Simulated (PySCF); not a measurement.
Ti (SMILES [Ti+]), charge +1, quartet. The SCF run below converges on the 3d³ configuration, not on the ion's true ground configuration, 3d²4s¹.

The PySCF input:
```python
from pyscf import gto, scf

mol = gto.Mole()
mol.atom = '''
    Ti    0.00000000    0.00000000    0.00000000
'''
mol.basis = 'def2-qzvp'
mol.charge = 1
mol.spin = 3
mol.verbose = 5
mol.build()

mf = scf.UHF(mol)
mf = mf.density_fit(auxbasis='def2-universal-jkfit')
mf.kernel()
mf.analyze()
```

Q: What HOMO energy does DF-HF/def2-QZVP in PySCF give?

A: -13.24 eV

Q: What total energy does DF-HF/def2-QZVP give?

A: -848.150636 Ha

Q: Estimate the number of basis functions that DF-HF/def2-QZVP returns for this input.

A: 84

Q: What is the computed <S^2> (DF-HF/def2-QZVP)?

A: 3.751

The HOMO and total energies are those of the 3d³ configuration, so they aren't ground-state values for Ti⁺.
